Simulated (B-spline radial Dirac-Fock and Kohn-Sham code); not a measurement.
## Ionisation of each subshell: Np⁶⁺

System: the Np⁶⁺ ion in the configuration [Rn] 5f1; nuclear rms radius 5.7436 fm (A = 237).

Input of the calculation (task.json; shells as n, l, electrons):

```json
{"items": [{
  "Z": 93,
  "q": 6,
  "cfg": [[1, 0, 2], [2, 0, 2], [2, 1, 6], [3, 0, 2], [3, 1, 6], [3, 2, 10], [4, 0, 2], [4, 1, 6], [4, 2, 10], [4, 3, 14], [5, 0, 2], [5, 1, 6], [5, 2, 10], [5, 3, 1], [6, 0, 2], [6, 1, 6]],
  "A": 237,
  "rrms": 5.7436,
  "do": ["binding"]
}]}
```

Command: `python xray_run.py task.json out`

Method: ΔSCF Dirac-Fock with Breit, self-energy and vacuum polarisation, finite nucleus, configuration average. Computed with a radial finite-basis atomic code. Electron correlation is not included. Energies are counted from the vacuum level.

All terms are in eV, carry their sign (relaxation lowers the binding energy) and add up to the binding energy; ⟨r⟩ is the mean radius of the orbital in the initial state.

```csv
subshell,−ε (Koopmans),relaxation,Gaunt,retardation,self-energy,vacuum polarisation,binding energy,⟨r⟩ (bohr)
K,119617.6,-102.71,-551.85,53.43,-356.59,90.51,118750.4,0.013
L1,22687.4,-60.23,-67.34,5.24,-58.67,14.38,22520.7,0.056
L2,21860.8,-66.17,-113.57,10.77,-5.40,1.74,21688.2,0.045
L3,17817.6,-59.85,-71.58,17.14,-5.37,-0.43,17697.5,0.055
M1,5892.8,-32.78,-13.28,1.02,-13.78,3.37,5837.3,0.145
M2,5517.6,-34.42,-22.47,1.73,-1.60,0.45,5461.3,0.136
M3,4573.9,-30.96,-13.65,3.46,-1.41,-0.14,4531.2,0.154
M4,3984.1,-34.72,-9.96,0.96,0.90,-0.15,3941.1,0.133
M5,3795.2,-33.59,-6.96,1.06,0.42,-0.14,3756.0,0.139
N1,1616.2,-13.84,-2.99,0.23,-3.66,0.90,1596.9,0.314
N2,1445.4,-14.01,-5.20,0.38,-0.34,0.11,1426.4,0.313
N3,1194.8,-12.24,-2.81,0.82,-0.29,-0.05,1180.2,0.348
N4,922.1,-12.55,-1.56,0.12,0.29,-0.05,908.4,0.344
N5,875.9,-12.03,-0.85,0.15,0.17,-0.05,863.3,0.355
N6,516.4,-12.88,0.17,-0.11,0.25,-0.04,503.8,0.344
N7,504.4,-12.60,0.49,-0.11,0.21,-0.04,492.3,0.349
O1,435.8,-4.48,-0.60,0.03,-0.89,0.22,430.1,0.655
O2,366.1,-4.27,-1.06,0.06,-0.04,0.02,360.8,0.680
O3,305.7,-3.57,-0.49,0.17,-0.03,-0.02,301.8,0.753
O4,199.2,-3.08,-0.14,0.00,0.09,-0.02,196.0,0.836
O5,189.8,-2.89,0.00,0.01,0.07,-0.02,187.0,0.862
"O6,7",81.59,-1.48,0.17,-0.03,0.05,-0.01,80.29,1.169
P1,128.6,-0.70,-0.12,0.00,-0.20,0.05,127.6,1.384
P2,103.8,-0.65,-0.20,0.01,0.00,0.00,103.0,1.491
P3,90.71,-0.47,-0.09,0.03,0.00,-0.01,90.18,1.650
```

For the deepest level, K (1s), the Breit terms make up -0.420 % of the binding energy, QED -0.224 % and orbital relaxation -0.086 %.

Going to the tabulated ground configuration of the next ion removes an electron from P3 (6p3/2), computed at 90.18 eV. NIST lists 92 ± 5 eV as the ionisation energy of this species (theoretical), +1.82 eV from the computed value, within the stated uncertainty.
